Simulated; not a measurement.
Results of a calculation; reference values are marked as such.
Coulomb parameter of the 6d shell of the bohrium ion Bh+ in the model configuration [Rn] 5f14 6d5 7s1, as a second difference U = [E(n + 0.5) + E(n - 0.5) - 2 E(n)] / (0.5)^2 with all orbitals relaxed. "Bare": the charge of the atom changes with n. "Screened": the 7s shell takes up the change at fixed total charge, which measures U(6d,6d) + U(7s,7s) - 2 U(6d,7s). Level of theory: Dirac Kohn-Sham, PBE, spin-unpolarised, spherical densities, finite nucleus; open shells are shared between the two j in proportion to 2j + 1; Fermi nuclear charge, rms radius 5.97 fm (estimated from 0.836 A^(1/3) + 0.57 fm) (a radial shooting solver on a logarithmic mesh with Libxc functionals).

| case | configuration | E - E(n) (eV) |
|---|---|---|
| start | [Rn] 5f14 6d5 7s1 | 0.000 |
| bare +0.5 | [Rn] 5f14 6d5.5 7s1 | -4.926 |
| bare -0.5 | [Rn] 5f14 6d4.5 7s1 | 7.161 |
| screened +0.5 | [Rn] 5f14 6d5.5 7s0.5 | 1.183 |
| screened -0.5 | [Rn] 5f14 6d4.5 7s1.5 | -1.097 |

U(bare) = 8.939 eV, U(screened by 7s) = 0.344 eV.

Cost: 5 timed runs behind this took 0.16 to 0.17 s of wall time each (median 0.17 s), on one thread (processor not recorded).
